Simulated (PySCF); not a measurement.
# Levels of Rf+ from EOM-EA-GCCSD

Reference: closed-shell Rf(2+), [Rn] 5f14 7s2; one electron is added. Calculated with PySCF 2.14, two-component X2C-1e with screened spin-orbit coupling, dyall-v2z with one added diffuse shell each of s, p, d, f type (27s24p17d13f, 275 functions); frozen [Xe] 4f14 5d10; the 234 highest virtual spinors dropped; of the others 104 kept and the rest restored at second order. No Breit or QED terms. Binding energies in eV.

```csv
level,Koopmans,second order,EOM-CCSD
6d3/2,12.757,14.458,14.200
6d5/2,12.111,13.468,13.293
7p1/2,11.077,11.962,11.949
7p3/2,9.128,9.842,9.909
7d3/2,4.731,5.063,5.060
7d5/2,4.624,4.921,4.926
```

Electric-dipole lines between these computed levels:

```tsv
lower	upper	ΔE (eV)	vacuum wavelength (nm)
6d3/2	7p1/2	2.252	550.6
6d3/2	7p3/2	4.291	288.9
6d5/2	7p3/2	3.384	366.4
7p1/2	7d3/2	6.888	180.0
7p3/2	7d3/2	4.849	255.7
7p3/2	7d5/2	4.984	248.8
```

For comparison, the ionisation energy of Rf+ is 14.35 ± 0.04 eV (theoretical estimate listed by NIST; NIST Atomic Spectra Database, ionization energies).

Only part of the computed levels is shown.

The highest levels are limited by the diffuse functions of the basis.

Cost: the PySCF run behind this lasted 2.9 min of wall time on 8 threads of Intel Xeon Platinum 8259CL. The host was shared with other jobs, which can slow a run. Work shared with other runs, such as the integrals, isn't counted.
